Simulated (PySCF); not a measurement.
Record of a relaxation.

Species: CrCp(SnMe3)(CO)3, C11H14CrO3Sn (singlet state).
Bonds: Cr1–C2, Cr1–C3, Cr1–C4, Cr1–C5, Cr1–C6, Cr1–Sn12, Cr1–C25, Cr1–C27, Cr1–C29, C2–C3, C2–C6, C3–C4, C4–C5, C5–C6, Sn12–C13, Sn12–C14, Sn12–C15, C25–O26, C27–O28, C29–O30. Hydrogens: H7 on C2; H8 on C3; H9 on C4; H10 on C5; H11 on C6; H16, H17, H18 on C13; H19, H20, H21 on C14; H22, H23, H24 on C15.

Computed by this run: PBE0-D3(BJ)/def2-SVP geometry optimisation, gas phase, def2 core potentials past Kr (PySCF 2.14.0); density fitting, grid level 1; the optimiser is geomeTRIC in internal coordinates, started from a GFN2-xTB structure with every atom displaced at random (about 0.03 Å). 5 of its 10 geometries are shown. The frame can shift and turn from step to step; on so coarse a grid that alone can change the energy by a few meV, and forces under 0.02 eV/Å are noise.

Step 0: E = -51986.5839 eV, largest atomic force 6.790 eV/Å
```
atom  x, y, z in Å  |  force x, y, z in eV/Å
Cr1    -1.173   -0.072    0.384   -4.672   2.233  -2.680
C2     -2.109   -0.701    2.300    0.989   2.185  -0.170
C3     -2.132    0.722    2.278    6.455  -1.671  -0.668
C4     -0.631    1.152    2.206   -5.585  -0.834   0.108
C5      0.073   -0.031    2.148    2.528   0.490   0.864
C6     -0.775   -1.128    2.214   -0.106  -2.340   0.384
H7     -2.938   -1.310    2.464   -1.586  -1.249  -0.029
H8     -2.882    1.388    2.442   -2.653   1.959   0.124
H9     -0.379    2.177    2.377    0.710   0.615  -0.388
H10     1.148   -0.033    2.334    0.133  -0.361  -0.477
H11    -0.462   -2.176    2.354   -0.017   0.451  -0.367
Sn12    1.102   -0.003   -0.845    0.096   0.132  -0.953
C13     2.228   -1.736   -0.367    3.097   1.625   1.837
C14     0.966   -0.026   -3.039    0.161   0.227   0.049
C15     2.282    1.742   -0.372    0.191  -1.264  -1.782
H16     3.244   -1.665   -0.862   -0.899  -0.013   0.152
H17     1.813   -2.649   -0.632   -1.224  -2.099  -0.727
H18     2.514   -1.796    0.739   -0.582   0.128  -1.062
H19     0.506   -0.948   -3.414   -0.329  -0.053   0.124
H20     0.417    0.857   -3.425    0.085  -0.293   0.136
H21     1.975   -0.025   -3.486    0.050   0.190   0.192
H22     1.808    2.614   -0.727   -1.101   1.428  -0.542
H23     2.526    1.891    0.623    0.410   0.147   2.605
H24     3.223    1.716   -0.920    0.391  -0.332  -0.263
C25    -1.401    1.352   -0.804    0.640   5.252  -2.573
O26    -1.649    2.318   -1.538    1.299  -5.362   3.958
C27    -2.698   -0.040   -0.674   -0.118   0.633   2.102
O28    -3.618    0.038   -1.363   -0.567  -0.222  -0.326
C29    -1.454   -1.400   -0.833    3.004   0.800   2.602
O30    -1.668   -2.229   -1.572   -0.801  -2.401  -2.229
```

Step 2: E = -51989.3072 eV, largest atomic force 1.609 eV/Å
```
atom  x, y, z in Å  |  force x, y, z in eV/Å
Cr1    -1.210   -0.050    0.365   -1.557   0.276  -0.300
C2     -2.175   -0.658    2.219    0.117  -0.431  -0.079
C3     -2.109    0.757    2.158   -0.597   0.136   0.330
C4     -0.764    1.140    2.113    0.699   0.065   0.333
C5      0.047   -0.043    2.127   -0.211   0.276   0.328
C6     -0.846   -1.156    2.186    0.171   0.113   0.270
H7     -3.077   -1.271    2.308    0.103   0.112  -0.137
H8     -2.934    1.471    2.229   -0.016  -0.244  -0.202
H9     -0.471    2.188    2.181    0.389  -0.127  -0.265
H10     1.129   -0.069    2.246    0.017  -0.061  -0.190
H11    -0.565   -2.203    2.272    0.075  -0.051  -0.133
Sn12    1.125    0.000   -0.908    0.297  -0.174  -0.134
C13     2.291   -1.749   -0.400    0.022  -0.113   0.003
C14     0.963   -0.007   -3.061    0.013  -0.054  -0.011
C15     2.276    1.762   -0.396   -0.008   0.168   0.042
H16     3.259   -1.692   -0.918    0.022  -0.009  -0.073
H17     1.781   -2.679   -0.704    0.015   0.164   0.021
H18     2.497   -1.795    0.677   -0.037  -0.016   0.123
H19     0.466   -0.927   -3.403   -0.020   0.023   0.018
H20     0.397    0.862   -3.424   -0.027   0.026   0.012
H21     1.973    0.023   -3.499   -0.011   0.014   0.011
H22     1.735    2.664   -0.734    0.060  -0.125   0.076
H23     2.476    1.851    0.686   -0.051  -0.047  -0.147
H24     3.239    1.720   -0.931   -0.048  -0.012   0.057
C25    -1.139    1.445   -0.673    0.331  -1.130   0.595
O26    -1.217    2.402   -1.293   -0.061   1.150  -0.646
C27    -2.844   -0.037   -0.382   -0.267   0.158  -0.208
O28    -3.874   -0.011   -0.899   -0.016  -0.046   0.171
C29    -1.220   -1.512   -0.730    0.536  -0.195  -0.085
O30    -1.352   -2.427   -1.426    0.062   0.154   0.221
```

Step 4: E = -51989.5385 eV, largest atomic force 0.170 eV/Å
```
atom  x, y, z in Å  |  force x, y, z in eV/Å
Cr1    -1.286   -0.017    0.328   -0.107   0.131  -0.018
C2     -2.120   -0.663    2.201    0.132   0.026   0.010
C3     -2.080    0.766    2.158   -0.018  -0.063   0.128
C4     -0.722    1.161    2.054    0.097  -0.063   0.093
C5      0.080   -0.017    2.036    0.053   0.076   0.043
C6     -0.784   -1.140    2.124   -0.138  -0.048   0.016
H7     -3.012   -1.283    2.277   -0.022   0.017   0.022
H8     -2.937    1.437    2.206    0.009  -0.027  -0.006
H9     -0.345    2.181    2.014   -0.030   0.014  -0.021
H10     1.168   -0.050    2.035   -0.002   0.015  -0.016
H11    -0.475   -2.184    2.137   -0.001   0.008  -0.015
Sn12    1.121   -0.009   -0.921    0.099  -0.016  -0.068
C13     2.243   -1.770   -0.348   -0.113   0.007  -0.011
C14     0.972   -0.003   -3.073   -0.050   0.008   0.027
C15     2.244    1.746   -0.334   -0.073  -0.019   0.058
H16     3.223   -1.750   -0.846    0.016  -0.010   0.029
H17     1.696   -2.666   -0.673    0.022  -0.002   0.007
H18     2.389   -1.817    0.741    0.037  -0.004  -0.017
H19     0.454   -0.910   -3.417    0.015  -0.009  -0.004
H20     0.411    0.878   -3.417    0.008   0.007   0.017
H21     1.981    0.024   -3.509   -0.005  -0.012  -0.022
H22     1.712    2.651   -0.660    0.011   0.006  -0.013
H23     2.383    1.789    0.756    0.013  -0.001  -0.017
H24     3.231    1.714   -0.816    0.015   0.021  -0.006
C25    -1.152    1.486   -0.693   -0.089   0.013  -0.141
O26    -1.162    2.485   -1.276    0.070  -0.066   0.053
C27    -2.976   -0.023   -0.327    0.053  -0.026  -0.119
O28    -4.061   -0.028   -0.710   -0.008   0.015   0.009
C29    -1.158   -1.510   -0.714   -0.075   0.068  -0.040
O30    -1.181   -2.478   -1.344    0.080  -0.064   0.019
```

Step 7: E = -51989.5539 eV, largest atomic force 0.067 eV/Å
```
atom  x, y, z in Å  |  force x, y, z in eV/Å
Cr1    -1.288   -0.005    0.328   -0.008   0.054   0.039
C2     -2.102   -0.663    2.217   -0.016  -0.019  -0.008
C3     -2.061    0.763    2.193   -0.001  -0.011  -0.014
C4     -0.705    1.158    2.076    0.017  -0.002  -0.015
C5      0.096   -0.017    2.034   -0.027  -0.018  -0.024
C6     -0.771   -1.142    2.117    0.022   0.000  -0.020
H7     -2.997   -1.277    2.302    0.006   0.000   0.001
H8     -2.921    1.428    2.253    0.005   0.013   0.004
H9     -0.333    2.181    2.030   -0.011   0.005   0.006
H10     1.184   -0.050    2.010   -0.002   0.001   0.006
H11    -0.464   -2.186    2.109    0.002  -0.004   0.005
Sn12    1.127   -0.010   -0.935    0.012  -0.005   0.000
C13     2.225   -1.781   -0.358    0.019  -0.009   0.008
C14     0.924    0.004   -3.080    0.001  -0.001  -0.010
C15     2.229    1.749   -0.330    0.010   0.008  -0.006
H16     3.209   -1.778   -0.850   -0.005   0.001  -0.006
H17     1.672   -2.676   -0.676   -0.005   0.002  -0.001
H18     2.379   -1.825    0.730   -0.007   0.004   0.000
H19     0.390   -0.898   -3.411   -0.006   0.002   0.003
H20     0.359    0.892   -3.395   -0.002  -0.001  -0.001
H21     1.916    0.025   -3.555   -0.002   0.001   0.001
H22     1.685    2.650   -0.647   -0.005  -0.004   0.003
H23     2.371    1.781    0.760   -0.002  -0.001   0.002
H24     3.218    1.744   -0.812   -0.004  -0.001   0.000
C25    -1.137    1.483   -0.711    0.025  -0.013   0.018
O26    -1.104    2.473   -1.307   -0.018   0.013  -0.019
C27    -2.968   -0.011   -0.357   -0.009   0.007   0.016
O28    -4.044   -0.012   -0.763    0.003  -0.006  -0.010
C29    -1.133   -1.504   -0.696    0.027  -0.016   0.026
O30    -1.098   -2.495   -1.291   -0.018   0.002  -0.003
```

Step 9: E = -51989.5545 eV, largest atomic force 0.029 eV/Å
```
atom  x, y, z in Å  |  force x, y, z in eV/Å
Cr1    -1.284   -0.001    0.335    0.011   0.020   0.018
C2     -2.091   -0.667    2.224    0.002  -0.009  -0.005
C3     -2.050    0.759    2.204   -0.006   0.004  -0.001
C4     -0.694    1.156    2.082   -0.005  -0.001  -0.002
C5      0.107   -0.019    2.032   -0.013   0.012   0.002
C6     -0.760   -1.144    2.116    0.001  -0.003   0.000
H7     -2.985   -1.281    2.312    0.006  -0.002  -0.003
H8     -2.908    1.427    2.272    0.008  -0.005   0.001
H9     -0.329    2.181    2.041    0.012  -0.004   0.000
H10     1.194   -0.051    2.004    0.000  -0.001   0.004
H11    -0.452   -2.188    2.104    0.002  -0.001   0.002
Sn12    1.128   -0.009   -0.941   -0.010  -0.004   0.001
C13     2.225   -1.782   -0.368    0.003   0.000   0.000
C14     0.901    0.006   -3.084    0.004  -0.003  -0.001
C15     2.230    1.751   -0.340    0.000   0.005   0.000
H16     3.206   -1.783   -0.867   -0.001  -0.001  -0.002
H17     1.667   -2.675   -0.681    0.001   0.004   0.001
H18     2.384   -1.822    0.719    0.000  -0.001   0.000
H19     0.360   -0.895   -3.406   -0.002   0.001  -0.001
H20     0.334    0.895   -3.393   -0.001   0.001   0.000
H21     1.887    0.023   -3.571   -0.001  -0.002   0.000
H22     1.678    2.650   -0.650    0.002  -0.002   0.003
H23     2.379    1.781    0.749    0.000  -0.002  -0.006
H24     3.215    1.753   -0.830   -0.001   0.001  -0.001
C25    -1.136    1.486   -0.706   -0.005  -0.007  -0.008
O26    -1.112    2.472   -1.309    0.000   0.006   0.001
C27    -2.964   -0.008   -0.349   -0.002   0.001  -0.011
O28    -4.037   -0.011   -0.761    0.002  -0.001   0.011
C29    -1.131   -1.505   -0.682   -0.006  -0.015  -0.012
O30    -1.103   -2.500   -1.270   -0.001   0.012   0.009
```

**Question.** Summarise the path.

**Answer.** The energy falls by 68.50 kcal/mol from step 0 to step 9; nine tenths of that is first reached at step 2. It falls at every step. The largest force goes from 6.790 to 0.029 eV/Å. Among the bonds C3–C4 changes most, from 1.563 to 1.418 Å; the atoms move by 0.284 Å rms after alignment.

**Question.** Follow the three bonds and two angles with the largest change from start to end.

**Answer.** 
| step | E above end (kcal/mol) | largest force (eV/Å) | C3–C4 (Å) | Cr1–Sn12 (Å) | Cr1–C3 (Å) | C27–Cr1–C29 (°) | C25–Cr1–C27 (°) |
| --- | --- | --- | --- | --- | --- | --- | --- |
| 0 | 68.50 | 6.790 | 1.563 | 2.587 | 2.267 | 60.4 | 61.6 |
| 1 | 22.05 | 4.378 | 1.476 | 2.620 | 2.221 | 67.8 | 67.6 |
| 2 | 5.70 | 1.609 | 1.399 | 2.660 | 2.161 | 75.6 | 78.0 |
| 3 | 1.63 | 0.534 | 1.420 | 2.701 | 2.143 | 79.8 | 81.7 |
| 4 | 0.37 | 0.170 | 1.418 | 2.711 | 2.143 | 81.8 | 82.5 |
| 5 | 0.11 | 0.125 | 1.420 | 2.716 | 2.153 | 82.1 | 82.4 |
| 6 | 0.04 | 0.082 | 1.418 | 2.722 | 2.158 | 82.2 | 82.3 |
| 7 | 0.01 | 0.067 | 1.418 | 2.726 | 2.160 | 82.2 | 82.2 |
| 8 | 0.00 | 0.055 | 1.418 | 2.728 | 2.159 | 82.2 | 82.1 |
| 9 | 0.00 | 0.029 | 1.418 | 2.728 | 2.158 | 82.2 | 82.1 |

The cost below is that of the whole optimisation. On 2 threads, Intel Xeon Platinum 8259CL at 2.50 GHz (x86_64), shared host with 96 logical CPUs at a one-minute load of 33, this took 14 min wall, 31 min CPU and 3.4 GiB of memory at its peak.
